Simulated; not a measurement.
The numbers below are computed, except where a source is named.
The protactinium ion Pa53+, configuration [Kr] 4d2.

Level of theory: scalar-relativistic Kohn-Sham, PBE, spin-polarised, spherical densities, finite nucleus; open shells are filled with parallel spins first (spin-orbit coupling, left out, can overturn this in heavy ions); Fermi nuclear charge, rms radius 5.6995 fm (a radial shooting solver on a logarithmic mesh with Libxc functionals).

Energy parts (eV):
part                       energy
total                  -682560.73
kinetic                 807532.91
electron-nucleus      -1610359.70
Hartree                 129711.73
exchange-correlation     -9445.68

Orbitals (lengths in bohr, moments of r in powers of bohr; <r^-3> diverges for s and p1/2):
| orbital | occ. | eigenvalue (eV) | <r^-3> | <1/r> |
|---|---|---|---|---|
| 1s up | 1 | -115729.3 | - | 120.2 |
| 1s down | 1 | -115729.2 | - | 120.2 |
| 2s up | 1 | -23857.07 | - | 28.35 |
| 2s down | 1 | -23853.94 | - | 28.36 |
| 2p up | 3 | -20378.53 | 45400 | 23.83 |
| 2p down | 3 | -20375.86 | 45410 | 23.84 |
| 3s up | 1 | -8021.224 | - | 10.60 |
| 3s down | 1 | -8019.620 | - | 10.60 |
| 3p up | 3 | -7044.660 | 11330 | 9.333 |
| 3p down | 3 | -7042.852 | 11330 | 9.335 |
| 3d up | 5 | -6208.258 | 1276 | 8.668 |
| 3d down | 5 | -6205.564 | 1276 | 8.668 |
| 4s up | 1 | -3749.132 | - | 5.094 |
| 4s down | 1 | -3740.719 | - | 5.094 |
| 4p up | 3 | -3389.716 | 3817 | 4.611 |
| 4p down | 3 | -3381.452 | 3813 | 4.609 |
| 4d up | 2 | -3057.385 | 424.4 | 4.299 |
| 4d down | 0 | -3049.121 | 424.3 | 4.298 |

The highest occupied level is 4d up at -3057.4 eV. The density falls to 0.001 e/bohr^3 at r = 0.84 bohr. For comparison, the ionisation energy in NIST's Atomic Spectra Database is 3119 eV (theoretical). In exact Kohn-Sham theory the highest level is minus the ionisation energy, but local and semilocal functionals leave it too shallow, through self-interaction and a potential that decays too fast; potentials with the right tail come closer. The electron density at the nucleus is 6.301e+06 e/bohr^3 (large components only). Summed over all electrons, <r^2> = 1.540 bohr^2, which gives a Langevin (diamagnetic) susceptibility term of -1.22 x 10^-6 cm^3/mol. Spin moment in Bohr magnetons: 2.

Cost: the calculation behind this took 0.19 s of wall time on one thread (processor not recorded).
